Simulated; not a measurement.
A set of 12 reactions (redistribution), with CCSD(T)/CBS values in kJ/mol:

| reaction | ΔE |
| --- | --- |
| `C=C1[Se][SiH]1[SiH3]` + `BCO` → `C=C1[SiH2][Se]1` + `BC(O)[SiH3]` | 13.4 |
| `B[SiH](F)S` + `C[SiH2]C(F)Br` → `B[Si](C)(F)S` + `FC([SiH3])Br` | -5.0 |
| `[SiH3][SiH2][GeH2][GeH2][SiH2][GeH3]` + `C[SiH3]` → `[CH3][GeH3]` + `[SiH3][SiH2][GeH2][GeH2][SiH2][SiH3]` | 26.9 |
| `N=C([SeH])[SiH2]Cl` + `[CH3][AlH][SnH3]` → `Cl[SiH2][SnH3]` + `[CH3][AlH][C](=N)[SeH]` | 11.6 |
| `BB(C)C` + `BCC[SiH3]` → `CB(C)C[SiH3]` + `BCB` | -111.7 |
| `C[CH2][SbH][SH]` + `B[SiH2]C[SiH3]` → `C[CH2][SbH][SiH3]` + `B[SiH2]CS` | 82.8 |
| `F[SiH2]O[SiH3]` + `BBCCCl` → `B[SiH2]O[SiH2]F` + `BCCCl` | 19.4 |
| `C[O][GeH]([CH3])[SH]` + `O[SiH2][SiH2]Cl` → `C[O][GeH2][CH3]` + `O[SiH2][SiH](S)Cl` | -4.9 |
| `[F][Ti]([Cl])([Cl])[Cl]` + `CB(C)S` → `[F][Ti]([SH])([Cl])[Cl]` + `CB(C)Cl` | 41.1 |
| `[SiH3]C[O][ZnH]` + `FB[SiH2]Cl` → `Cl[SiH2][ZnH]` + `FBOC[SiH3]` | -155.6 |
| `[OH][GeH3]` + `C[SiH](O)O[SiH2]O` → `C[SiH](O)[GeH2][OH]` + `O[SiH2]O` | 130.7 |
| `F[SiH2]C[SiH](F)F` + `C=C[SiH](F)[GeH3]` → `C=C[SiH](F)[SiH2]F` + `F[SiH](F)[CH2][GeH3]` | 48.3 |

Program: an electronic-structure code. Geometries: PBE0-D4/def2-TZVP. ΔE: electronic, gas phase. CCSD(T)/CBS adds triple-zeta CCSD(T) − MP2 to the extrapolated MP2 energy (def2 sets, frozen cores). This one scheme is used for every species. Functionals use def2-TZVPP. B3LYP here is the variant with VWN-RPA as its local correlation; programs differ in this. def2 core potentials past Kr. For Br, Ge, Sb, Se, Sn, Ti outer-core shells are correlated without core-valence functions, which leaves a few kJ/mol of doubt a bond. Scalar relativity is left out up to krypton. Each species was taken in one conformer, which may not be the lowest. Close contacts that the SMILES don't draw, and that count in the energies: O···B 1.68 Å in `BCO`; S···B 2.08 Å in `B[SiH](F)S`; S···B 2.10 Å in `B[Si](C)(F)S`.

(1) Give the mean, mean absolute and largest difference (level minus CCSD(T)/CBS, kJ/mol) for: PBE-D4, r2SCAN-D4, PBE0-D4, B3LYP-D4, ωB97X-V, ωB97M-V, PBE, B3LYP, MP2/def2-TZVPP, SCS-MP2/def2-TZVPP, HF/def2-QZVPP, MP2/def2-QZVPP, HF/CBS(def2), CCSD/CBS(def2). (An estimate is asked.)

The largest T1 diagnostic in the set is 0.026, for `[F][Ti]([SH])([Cl])[Cl]` (customary mark 0.02).

CCSD(T)/CBS is a level of theory with its own doubt, and the functionals carry their triple-zeta basis error, so these figures describe this set and don't rank the functionals.

Answers

(1) The program gave:
```
             level  mean  mean absolute  largest
            PBE-D4  -1.2            4.9    -22.1
         r2SCAN-D4   0.9            1.7      8.3
           PBE0-D4  -1.2            3.4    -12.2
          B3LYP-D4  -0.3            1.9     -5.6
           ωB97X-V   0.2            1.1      2.6
           ωB97M-V  -0.2            3.1     -9.6
               PBE  -1.3            5.4    -24.2
             B3LYP  -0.4            3.0     -8.5
    MP2/def2-TZVPP   0.7            2.2     -6.1
SCS-MP2/def2-TZVPP   0.9            1.6      7.8
     HF/def2-QZVPP   0.4            7.1     25.8
    MP2/def2-QZVPP   0.7            2.0     -5.9
      HF/CBS(def2)   0.4            7.1     26.1
    CCSD/CBS(def2)   0.0            1.0     -3.3
```

Wall-clock times of runs on species here (5 to 20 atoms): PBE-D4/def2-TZVPP single point (48 runs), 0.4 to 5.5 s each on 2 to 6 threads, plus one NVIDIA H100 GPU for 7 of the runs; r2SCAN-D4/def2-TZVPP single point (48 runs), 0.75 to 9.5 s each on 2 to 6 threads, plus one NVIDIA H100 GPU for 7 of the runs; B97M-V/def2-TZVPP single point (29 runs), 1.1 to 18 s each on 2 to 6 threads, plus one NVIDIA H100 GPU for 3 of the runs; MP2/def2-QZVPP single point (43 runs), 4.1 to 42 s each on 2 to 6 threads, plus one NVIDIA H100 GPU for 8 of the runs; CCSD(T)/def2-TZVPP single point (46 runs), 2.5 s to 19 min each on 2 to 6 threads, plus one NVIDIA H100 GPU for 9 of the runs; CCSD(T)/def2-QZVPP single point (2 runs), 29 s to 2.6 min each on 2 to 4 threads, plus one NVIDIA H100 GPU for one of the runs. They ran on various AMD EPYC, Arm Neoverse and Intel Xeon processors (where recorded). Some hosts and some GPUs were shared, and the program was a development build.
